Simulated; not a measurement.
All-electron atom: neutral tennessine in [Rn] 5f14 6d10 7s2 7p5 (a chosen configuration; the ground configuration is not known). Method: Dirac Kohn-Sham, LDA (Slater exchange, Perdew-Wang correlation), spin-unpolarised, spherical densities, finite nucleus; open shells fill j = l - 1/2 first; Fermi nuclear charge, rms radius 6.13 fm (estimated from 0.836 A^(1/3) + 0.57 fm); computed with a radial shooting solver on a logarithmic mesh with Libxc functionals.

Unscreened Slater integrals over Kohn-Sham orbitals (cm^-1). Large and small components are both included.

F0(7p3/2,7p3/2): 62622
F2(7p3/2,7p3/2): 33498
F0(7p3/2,7p1/2): 71913
G2(7p3/2,7p1/2): 29732
F0(7p3/2,7s1/2): 74759
G1(7p3/2,7s1/2): 28817
F0(7p3/2,6d5/2): 78048
F2(7p3/2,6d5/2): 24368
G1(7p3/2,6d5/2): 8777.3
G3(7p3/2,6d5/2): 7414.8
F0(7p1/2,7p1/2): 89362
F0(7p1/2,7s1/2): 95918
G1(7p1/2,7s1/2): 64650
F0(7p1/2,6d5/2): 104690
G3(7p1/2,6d5/2): 24212
F0(7s1/2,7s1/2): 104520
F0(7s1/2,6d5/2): 117230
G2(7s1/2,6d5/2): 40999
F0(6d5/2,6d5/2): 141550
F2(6d5/2,6d5/2): 76109
F4(6d5/2,6d5/2): 51633

Time and hardware: the calculation behind this needed 0.28 s of wall time on one thread (processor not recorded).
